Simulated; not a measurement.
`NB1BC1` and `BrB1BC1` differ in one atom or group.

PBE0-D4/def2-TZVP geometries, multiplicity 1. Each molecule was computed in one conformer, which needn't be the lowest.

Scalar relativity is left out up to krypton.

| property | `NB1BC1` |
| --- | --- |
| HOMO–LUMO gap (PBE/def2-TZVPP) / eV | 3.72 |
| size of the dipole moment (ωB97M-V/def2-TZVPP) / D | 2.99 |
| LUMO energy (PBE/def2-TZVPP) / eV | -1.83 |
| zero-point energy (PBE0-D4/def2-TZVP) / kJ/mol | 177.2 |
| HOMO energy (ωB97M-V/def2-TZVPP) / eV | -8.93 |
| HOMO–LUMO gap (B3LYP/def2-TZVPP) / eV | 5.46 |

(1) What does the change do to each property? (Best estimate.)

Answers

(1) The program gave:
```
                                          property  `BrB1BC1`  shift
               HOMO–LUMO gap (PBE/def2-TZVPP) / eV       4.48   0.76
size of the dipole moment (ωB97M-V/def2-TZVPP) / D       1.92  -1.07
                 LUMO energy (PBE/def2-TZVPP) / eV      -1.84  -0.01
    zero-point energy (PBE0-D4/def2-TZVP) / kJ/mol      106.4  -70.8
             HOMO energy (ωB97M-V/def2-TZVPP) / eV      -9.75  -0.82
             HOMO–LUMO gap (B3LYP/def2-TZVPP) / eV       6.29   0.83
```

The zero-point energy changes by -70.8 kJ/mol with -6 modes. Dipoles are sizes alone; their direction can turn.

B3LYP here is the variant with VWN-RPA as its local correlation; programs differ in this.

Spin–orbit coupling is left out; it splits and shifts lone-pair levels of the heavy atoms by tenths of an eV.

Positive LUMOs are unbound, so they and the gaps depend on the basis.

Wall-clock times of runs on species here (7 to 9 atoms): PBE0-D4/def2-TZVPP single point (2 runs), 2.7 to 3.5 s each; B97M-V/def2-TZVPP single point (2 runs), 9.5 to 12 s each; wB97M-V/def2-TZVPP single point (2 runs), 10 to 14 s each; PBE0-D4/def2-TZVP relaxation (2 runs), 22 to 54 s each; PBE0-D4/def2-TZVP vibrational analysis (2 runs), 94 s to 2.1 min each. They ran on 2 threads of Arm Neoverse V1. The hosts were shared, and the program was a development build.
